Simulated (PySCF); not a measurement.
F$_{2}$Sn, charge -1, doublet, geometry from GFN2-xTB (such geometries of metal compounds can be far from the true shape) (a state made from the parent by changing its charge; the spin is typed, not shown lowest) (core potentials on Sn). Base run: DF-HF/def2-TZVPD (PySCF).

Here is a job for PySCF.
```python
from pyscf import gto, scf
import numpy

mol = gto.Mole()
mol.atom = '''
    Sn    0.013920   -0.007519    0.330266
    F     0.870490    1.674446   -0.918077
    F    -0.947821   -1.632675   -0.916732
'''
mol.basis = 'def2-tzvpd'
mol.ecp = {'Sn': 'def2-tzvpd'}
mol.charge = -1
mol.spin = 1
mol.verbose = 4
mol.build()
print('smallest overlap eigenvalue', numpy.linalg.eigvalsh(mol.intor('int1e_ovlp'))[0])

mf = scf.UHF(mol)
mf = mf.density_fit(auxbasis='def2-universal-jkfit')
mf.kernel()
```

Each row names what was changed in the base input. The remove_linear_dep_ rows call `scf.addons.remove_linear_dep_(mf, threshold=t, lindep=t)`, with the trigger `lindep` set to the same value t as the threshold.

```
change                               ΔE vs base (mEh)  basis functions  orbitals kept  SCF cycles        outcome
-----------------------------------  ----------------  ---------------  -------------  ----------  -------------
base                                            0.000              136            136          14      converged
remove_linear_dep_ threshold = 1e-5             0.000              136            136          14      converged
remove_linear_dep_ threshold = 1e-8             0.000              136            136          14      converged
remove_linear_dep_ threshold = 1e-2                 -              136              -          50  not converged
remove_linear_dep_ threshold = 1e-4             0.000              136            136          14      converged
remove_linear_dep_ threshold = 1e-3             0.000              136            136          14      converged
cart = on                                      -0.717              158            158          14      converged
remove_linear_dep_ threshold = 1e-6             0.000              136            136          14      converged
```

Open shells are given as the SCF converged; they aren't shown to be the lowest states, and a large step between rows can be another state.
